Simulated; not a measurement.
Species: Rn49+. Configuration: [Kr] 4d1. Calculated with a radial shooting solver on a logarithmic mesh with Libxc functionals: non-relativistic Kohn-Sham, TPSS, spin-polarised, spherical densities, point nucleus; open shells are filled with parallel spins first (spin-orbit coupling, left out, can overturn this in heavy ions); meta-GGA in the generalised Kohn-Sham scheme; relativity is left out, which matters for an element this heavy.

Radial electron density D(r) = 4 pi r^2 rho(r):

```
   r/bohr * D(r) (the largest magnitude, 155, reaches the edge; | marks zero)
0.0007413 |*
0.0009424 | *
 0.001198 | *
 0.001523 |   *
 0.001936 |    *
 0.002461 |       *
 0.003129 |           *
 0.003946 |               *
 0.005016 |                     *
 0.006377 |                           *
 0.008106 |                                 *
  0.01031 |                                     *
   0.0131 |                                       *
  0.01665 |                                     *
  0.02117 |                                    *
  0.02691 |                                     *
  0.03421 |                                           *
  0.04349 |                                                   *
  0.05529 |                                                      *
  0.07029 |                                                *
  0.08936 |                                           *
   0.1136 |                                              *
   0.1444 |                                                 *
   0.1821 |                                    *
   0.2315 |                   *
   0.2943 |              *
   0.3741 |            *
   0.4756 |     *
   0.6046 |*
   0.7686 *
   0.9771 *
```

D(r) has 3 maxima, at r = 0.0132, 0.0527, 0.135 bohr, and minima at 0.0226, 0.0915 bohr, inside which lie 1.92, 11.24 electrons.

Timing: the calculation behind this took 0.18 s of wall time on one thread (processor not recorded).
